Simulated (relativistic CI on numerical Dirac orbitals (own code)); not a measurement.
## Ds XIV: q coefficients and field-shift factors

Computed by Dirac-Coulomb-Breit CI, orbitals from a KLI potential per configuration, derivatives by finite differences, unscaled Slater integrals, QED left out (own radial code, finite nucleus).

CI space (outside the closed core [Xe] 4f14 5d10): 5f¹¹6s²6p⁶, 5f¹³6s²6p⁴, 5f¹²6s²6p⁵, 5f¹³6p⁶, 5f¹²6s6p⁶, 5f¹³6s6p⁵, 5f¹²6s²6p⁴7s, 5f¹²6s6p⁵7s. Levels of other configurations are missing.

With x = (α/α₀)² − 1 an excitation energy changes as ω = ω₀ + qx; K = 2q/ω₀ is the relative enhancement. Terms are leading LS components, so labels can repeat. The field-shift factor is F = δν/δ⟨r²⟩ for the transition from the lowest level.

Lowest level 5f¹³6s²6p⁴ ²G°9/2.

| Level | ω₀ (cm⁻¹) | q (cm⁻¹) | F (GHz/fm²) |
| --- | --- | --- | --- |
| 5f¹³6s²6p⁴ ⁴G°11/2 | 691.0 | 1932 | -3.03 |
| 5f¹³6s²6p⁴ ²D°3/2 | 5781.6 | 4543 | -5.16 |
| 5f¹³6s²6p⁴ ²F°7/2 | 5857.8 | 4677 | -4.65 |
| 5f¹³6s²6p⁴ ²D°5/2 | 12500.6 | 4740 | -3.01 |
| 5f¹³6s²6p⁴ ²F°7/2 | 37078.8 | 7579 | -19.7 |
| 5f¹³6s²6p⁴ ²F°5/2 | 43198.6 | 37810 | 21.3 |
| 5f¹³6s²6p⁴ ⁴D°3/2 | 48028.6 | 39100 | 21.9 |
| 5f¹³6s²6p⁴ ⁴D°1/2 | 49838.8 | 41040 | 19 |
| 5f¹³6s²6p⁴ ²G°9/2 | 51726.2 | 38790 | 22.9 |
| 5f¹³6s²6p⁴ ²G°7/2 | 54568.4 | 36750 | 20.7 |
| 5f¹³6s²6p⁴ ²F°5/2 | 84802.5 | 42680 | 2.41 |
| 5f¹²6s²6p⁵ ⁴H°13/2 | 211965.0 | -215700 | 185 |
| 5f¹²6s²6p⁵ ⁴I°15/2 | 214375.7 | -217900 | 188 |
| 5f¹²6s²6p⁵ ⁴G°11/2 | 214661.6 | -213900 | 185 |
| 5f¹²6s²6p⁵ ²G°9/2 | 216531.9 | -216900 | 186 |
| 5f¹²6s²6p⁵ ⁴G°11/2 | 220227.0 | -215800 | 184 |
| 5f¹²6s²6p⁵ ²D°5/2 | 222383.8 | -214000 | 182 |
| 5f¹²6s²6p⁵ ²F°7/2 | 226891.9 | -210500 | 180 |
| 5f¹²6s²6p⁵ ²P°1/2 | 235229.1 | -214700 | 186 |
| 5f¹²6s²6p⁵ ²G°9/2 | 237405.3 | -205900 | 177 |
| 5f¹²6s²6p⁵ ²F°7/2 | 242046.3 | -212200 | 185 |
| 5f¹²6s²6p⁵ ²P°3/2 | 242975.7 | -212300 | 187 |
| 5f¹²6s²6p⁵ ²D°5/2 | 251521.2 | -206600 | 182 |

At this charge transitions that keep the count of f electrons are usually good to a few per cent. Levels and lines within the n = 5 or 6 shells can be off by up to 10 % or somewhat more, and those that change n by about 2 %, since core polarisation is missing. Levels that differ in their count of f electrons can be misplaced by several ten thousand cm⁻¹, since the correlation energy of f electrons is missing or only estimated; rates across such gaps can be off by orders of magnitude. The computed lowest level isn't the tabulated ground level, which NIST ASD gives as 5f11 4I°15/2; for such ions that label comes from theory and may be the wrong one.

Problem. Which transition from the lowest level has the largest |K|?

Solution. 5f¹³6s²6p⁴ ⁴G°11/2 at 691.0 cm⁻¹, K = 5.59.
